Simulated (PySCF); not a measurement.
The geometry has Ih symmetry (within 0.05 Å) and had no frequency check at the DFT level, so a distortion to lower symmetry isn't ruled out.

**[B12(CN)12]2- (charge -2, multiplicity 1)**

Computed with PBE-D3(BJ)/def2-SVPD // B3LYP-D3(BJ)/def2-SVP in PySCF 2.14.0.

```json
{
 "HOMO": "-3.29 eV",
 "total_energy": "-1410.4063 Ha",
 "cost": "very roughly 4 core-hours"
}
```

Bonded distances (Å): B1–B2 1.790, B1–B5 1.790, B1–B6 1.790, B1–B7 1.790, B1–B12 1.790, B1–C13 1.543, B2–B5 1.790, B2–B6 1.790, B2–B10 1.790, B2–B11 1.790, B2–C15 1.543, B3–B4 1.790, B3–B7 1.790, B3–B8 1.790, B3–B9 1.790, B3–B12 1.790, B3–C17 1.543, B4–B6 1.790, B4–B7 1.790, B4–B8 1.790, B4–B11 1.790, B4–C19 1.543, B5–B9 1.790, B5–B10 1.790, B5–B12 1.790, B5–C21 1.543, B6–B7 1.790, B6–B11 1.790, B6–C23 1.543, B7–B12 1.790, B7–C25 1.543, B8–B9 1.790, B8–B10 1.790, B8–B11 1.790, B8–C27 1.543, B9–B10 1.790, B9–B12 1.790, B9–C29 1.543, B10–B11 1.790, B10–C31 1.543, B11–C33 1.543, B12–C35 1.543, C13–N14 1.160, C15–N16 1.160, C17–N18 1.160, C19–N20 1.160, C21–N22 1.160, C23–N24 1.160, C25–N26 1.160, C27–N28 1.160, C29–N30 1.160, C31–N32 1.160, C33–N34 1.160, C35–N36 1.160. Bond angles (°): B2–B1–B5 60.0, B2–B1–B6 60.0, B2–B1–B7 108.0, B2–B1–B12 108.0, B2–B1–C13 121.7, B5–B1–B6 108.0, B5–B1–B7 108.0, B5–B1–B12 60.0, B5–B1–C13 121.7, B6–B1–B7 60.0, B6–B1–B12 108.0, B6–B1–C13 121.7, B7–B1–B12 60.0, B7–B1–C13 121.7, B12–B1–C13 121.7, B1–B2–B5 60.0, B1–B2–B6 60.0, B1–B2–B10 108.0, B1–B2–B11 108.0, B1–B2–C15 121.7, B5–B2–B6 108.0, B5–B2–B10 60.0, B5–B2–B11 108.0, B5–B2–C15 121.7, B6–B2–B10 108.0, B6–B2–B11 60.0, B6–B2–C15 121.7, B10–B2–B11 60.0, B10–B2–C15 121.7, B11–B2–C15 121.7, B4–B3–B7 60.0, B4–B3–B8 60.0, B4–B3–B9 108.0, B4–B3–B12 108.0, B4–B3–C17 121.7, B7–B3–B8 108.0, B7–B3–B9 108.0, B7–B3–B12 60.0, B7–B3–C17 121.7, B8–B3–B9 60.0, B8–B3–B12 108.0, B8–B3–C17 121.7, B9–B3–B12 60.0, B9–B3–C17 121.7, B12–B3–C17 121.7, B3–B4–B6 108.0, B3–B4–B7 60.0, B3–B4–B8 60.0, B3–B4–B11 108.0, B3–B4–C19 121.7, B6–B4–B7 60.0, B6–B4–B8 108.0, B6–B4–B11 60.0, B6–B4–C19 121.7, B7–B4–B8 108.0, B7–B4–B11 108.0, B7–B4–C19 121.7, B8–B4–B11 60.0, B8–B4–C19 121.7, B11–B4–C19 121.7, B1–B5–B2 60.0, B1–B5–B9 108.0, B1–B5–B10 108.0, B1–B5–B12 60.0, B1–B5–C21 121.7, B2–B5–B9 108.0, B2–B5–B10 60.0, B2–B5–B12 108.0, B2–B5–C21 121.7, B9–B5–B10 60.0, B9–B5–B12 60.0, B9–B5–C21 121.7, B10–B5–B12 108.0, B10–B5–C21 121.7, B12–B5–C21 121.7, B1–B6–B2 60.0, B1–B6–B4 108.0, B1–B6–B7 60.0, B1–B6–B11 108.0, B1–B6–C23 121.7, B2–B6–B4 108.0, B2–B6–B7 108.0, B2–B6–B11 60.0, B2–B6–C23 121.7, B4–B6–B7 60.0, B4–B6–B11 60.0, B4–B6–C23 121.7, B7–B6–B11 108.0, B7–B6–C23 121.7, B11–B6–C23 121.7, B1–B7–B3 108.0, B1–B7–B4 108.0, B1–B7–B6 60.0, B1–B7–B12 60.0, B1–B7–C25 121.7, B3–B7–B4 60.0, B3–B7–B6 108.0, B3–B7–B12 60.0, B3–B7–C25 121.7, B4–B7–B6 60.0, B4–B7–B12 108.0, B4–B7–C25 121.7, B6–B7–B12 108.0, B6–B7–C25 121.7, B12–B7–C25 121.7, B3–B8–B4 60.0, B3–B8–B9 60.0, B3–B8–B10 108.0, B3–B8–B11 108.0, B3–B8–C27 121.7, B4–B8–B9 108.0, B4–B8–B10 108.0, B4–B8–B11 60.0, B4–B8–C27 121.7, B9–B8–B10 60.0, B9–B8–B11 108.0, B9–B8–C27 121.7, B10–B8–B11 60.0, B10–B8–C27 121.7, B11–B8–C27 121.7, B3–B9–B5 108.0, B3–B9–B8 60.0, B3–B9–B10 108.0, B3–B9–B12 60.0, B3–B9–C29 121.7, B5–B9–B8 108.0, B5–B9–B10 60.0, B5–B9–B12 60.0, B5–B9–C29 121.7, B8–B9–B10 60.0, B8–B9–B12 108.0, B8–B9–C29 121.7, B10–B9–B12 108.0, B10–B9–C29 121.7, B12–B9–C29 121.7, B2–B10–B5 60.0, B2–B10–B8 108.0, B2–B10–B9 108.0, B2–B10–B11 60.0, B2–B10–C31 121.7, B5–B10–B8 108.0, B5–B10–B9 60.0, B5–B10–B11 108.0, B5–B10–C31 121.7, B8–B10–B9 60.0, B8–B10–B11 60.0, B8–B10–C31 121.7, B9–B10–B11 108.0, B9–B10–C31 121.7, B11–B10–C31 121.7, B2–B11–B4 108.0, B2–B11–B6 60.0, B2–B11–B8 108.0, B2–B11–B10 60.0, B2–B11–C33 121.7, B4–B11–B6 60.0, B4–B11–B8 60.0, B4–B11–B10 108.0, B4–B11–C33 121.7, B6–B11–B8 108.0, B6–B11–B10 108.0, B6–B11–C33 121.7, B8–B11–B10 60.0, B8–B11–C33 121.7, B10–B11–C33 121.7, B1–B12–B3 108.0, B1–B12–B5 60.0, B1–B12–B7 60.0, B1–B12–B9 108.0, B1–B12–C35 121.7, B3–B12–B5 108.0, B3–B12–B7 60.0, B3–B12–B9 60.0, B3–B12–C35 121.7, B5–B12–B7 108.0, B5–B12–B9 60.0, B5–B12–C35 121.7, B7–B12–B9 108.0, B7–B12–C35 121.7, B9–B12–C35 121.7, B1–C13–N14 180.0, B2–C15–N16 180.0, B3–C17–N18 180.0, B4–C19–N20 180.0, B5–C21–N22 180.0, B6–C23–N24 180.0, B7–C25–N26 180.0, B8–C27–N28 180.0, B9–C29–N30 180.0, B10–C31–N32 180.0, B11–C33–N34 180.0, B12–C35–N36 180.0.
Charge -2, spin multiplicity 1.
